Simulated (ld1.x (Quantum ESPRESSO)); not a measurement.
Pseudopotential generation for Hf: PAW, LDA (PZ), fully relativistic.

hafnium, PAW, made with ld1.x (Quantum ESPRESSO) 7.5 (LDA (PZ), fully relativistic). Core [Xe] 4f14, reference 5d2.5 6s1.5 6p0. Waves: 6s (bound): rcut 2.25, rcutus 2.55 bohr; 6s channel at 0.4 Ry: rcut 2.25, rcutus 2.55 bohr; 6p (bound, empty): rcut 2.75, rcutus 3.50 bohr; 6p channel at 0.55 Ry: rcut 2.75, rcutus 3.50 bohr; 5d (bound): rcut 1.25, rcutus 1.75 bohr; 5d channel at 3.65 Ry: rcut 1.25, rcutus 1.75 bohr. Local part: all-electron potential smoothed inside 2.05 bohr (lloc = -1). Core correction: Bessel-smoothed model core, default radius (core density twice the valence density). Augmentation charge: PSQ, inside the norm-conserving radii.

Open shells are filled in proportion to 2j + 1 (rel_dist='average').

All-electron outer shells of the reference configuration (LDA (PZ), scalar-relativistic, ld1.x):

| shell | level (eV) | outermost node (bohr) | outermost maximum (bohr) |
| --- | --- | --- | --- |
| 5p | -35.00 | 0.60 | 1.16 |
| 4f | -16.28 | – | 0.45 |
| 6s | -5.07 | 1.37 | 2.89 |
| 5d | -2.47 | 0.67 | 1.73 |
| 6p | -1.40 | 1.67 | 4.15 |

Does this generation succeed?

No. ld1.x (Quantum ESPRESSO) 7.5 stopped with "run_pseudo: Errors in PS-KS equation": the pseudo-atom solver did not find the valence states with the expected number of nodes, which is the usual sign of a ghost state. Before that it printed "Warning: n=1, l=0 expected 0 nodes, found 1".

The run behind this lasted 1.2 s of wall time on one thread (processor not recorded).
